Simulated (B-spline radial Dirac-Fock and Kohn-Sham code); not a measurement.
## Core and valence levels of Am⁶⁰⁺

System: americium as Am⁶⁰⁺ in the configuration [Ar] 3d10 4s2 4p5; nuclear rms radius 5.9048 fm (A = 243).

Method: relaxed Dirac-Fock hole states (ΔSCF) with Breit and QED corrections and a finite nucleus. Computed with a radial finite-basis atomic code. Electron correlation is not included. Energies are counted from the vacuum level. Not every subshell is listed.

All terms are in eV, carry their sign (relaxation lowers the binding energy) and add up to the binding energy; ⟨r⟩ is the mean radius of the orbital in the initial state.

```
subshell  −ε (Koopmans)  relaxation    Gaunt  retardation      QED  binding energy  ⟨r⟩ (bohr)
       K       129475.9      -65.87  -598.72        58.60  -287.56        128582.3       0.013
      L1        27537.5      -25.15   -75.79         6.12   -48.75         27394.0       0.054
      L2        26689.9      -30.60  -124.71        11.37    -4.63         26541.3       0.043
      M1         9587.1       -5.50   -17.10         1.55   -11.85          9554.2       0.138
      M2         9211.9       -6.46   -27.21         2.19    -1.52          9178.9       0.129
      M4         7544.3       -6.85   -12.65         1.29     0.75          7526.8       0.126
      M5         7324.9       -6.20    -9.22         1.41     0.21          7311.1       0.132
      N1         4585.4       -0.69    -5.88         0.65    -3.95          4575.6       0.276
    N2,3         4164.0       -0.69    -6.82         1.33    -0.60          4157.2       0.297
```

For the deepest level, K (1s), the Breit terms make up -0.420 % of the binding energy, QED -0.224 % and orbital relaxation -0.051 %.

Spin-orbit splittings: 3d 215.7 eV.

Going to the tabulated ground configuration of the next ion removes an electron from N2,3 (4p), computed at 4157.2 eV. NIST lists 4033 ± 10 eV as the ionisation energy of this species (theoretical), -124.23 eV from the computed value. Where a p, d or f shell is open in either ion the computed value averages over both j values and all terms, while the table refers to the lowest levels; that difference holds spin-orbit splitting (largest in heavy or highly charged ions), term energies where several electrons share open shells, and correlation, and it can reach 10 % or more.
